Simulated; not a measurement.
WS2(NMe2)2 (C4H12N2S2W). The state is a singlet with charge 0. Geometry PBE-D4/def2-SVP, basis def2-TZVP.

```csv
atom,x (Å),y (Å),z (Å)
W1,-0.931,-0.912,-0.312
S2,-2.934,-0.896,0.516
S3,-0.598,-2.553,-1.687
N4,0.362,-1.049,1.151
C5,1.593,-1.826,1.154
C6,0.185,-0.252,2.361
H7,2.488,-1.163,1.217
H8,1.671,-2.437,0.237
H9,1.620,-2.508,2.036
H10,-0.767,0.312,2.329
H11,0.161,-0.909,3.262
H12,1.021,0.475,2.488
N13,-0.631,0.782,-1.247
C14,0.487,0.930,-2.172
C15,-1.374,2.019,-1.048
H16,0.126,1.272,-3.170
H17,1.015,-0.033,-2.314
H18,1.222,1.682,-1.798
H19,-2.234,1.853,-0.374
H20,-0.726,2.813,-0.609
H21,-1.759,2.401,-2.023
```

```tsv
run	HOMO (eV)	LUMO (eV)
A	-6.49	-2.43
B	-5.61	-3.07
C	-7.51	-1.58
D	-5.37	-3.09
E	-7.69	-1.40
```

In the def2 sets W takes a core potential; there is no spin–orbit coupling.

Task: The runs used BHLYP, CAM-B3LYP, PBE, PBE0, r2SCAN. Estimate which is which.

Result: A PBE0 (25 % exact exchange); B r2SCAN (0 % exact exchange); C BHLYP (50 % exact exchange); D PBE (0 % exact exchange); E CAM-B3LYP (range-separated). Exact exchange lowers occupied and raises empty levels; among semilocal functionals meta-GGAs tend to open the gap a little, and such runs are hard to tell apart. The gap grows from 2.28 eV (PBE) to 6.29 eV (CAM-B3LYP).

Run times: 5 timed runs behind this (inputs of 21 atoms) took 6.5 to 12 s of wall time each (median 8 s), on one NVIDIA H100 GPU, with 2 threads of AMD EPYC 7R13. Of these: PBE-D4/def2-TZVP single point, 7 s. The hosts and some GPUs were shared with other jobs. The program was a development build.
